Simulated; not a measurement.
Results of a calculation; reference values are marked as such.
Species: Db II. Configuration: [Hg] 5f14 6p5.5 6d2.5 7s2 (fractional occupations, a model configuration). Code: a radial shooting solver on a logarithmic mesh with Libxc functionals. Model: non-relativistic Kohn-Sham, LDA (Slater exchange, Perdew-Wang correlation), spin-polarised, spherical densities, point nucleus; open shells are filled with parallel spins first (spin-orbit coupling, left out, can overturn this in heavy ions); relativity is left out, which matters for an element this heavy.

X-ray form factor f0, the Fourier transform of the density (f0(0) = 104):

| sin(theta)/lambda (1/angstrom) | f0 (electrons) |
|---|---|
| 0.05 | 102.569 |
| 0.1 | 98.944 |
| 0.15 | 94.334 |
| 0.2 | 89.474 |
| 0.25 | 84.617 |
| 0.3 | 79.869 |
| 0.4 | 71.056 |
| 0.5 | 63.470 |
| 0.6 | 57.075 |
| 0.8 | 47.117 |
| 1 | 40.034 |
| 1.25 | 33.774 |
| 1.5 | 28.885 |
| 2 | 20.869 |

The calculation behind this took 0.41 s of wall time on one thread (processor not recorded).
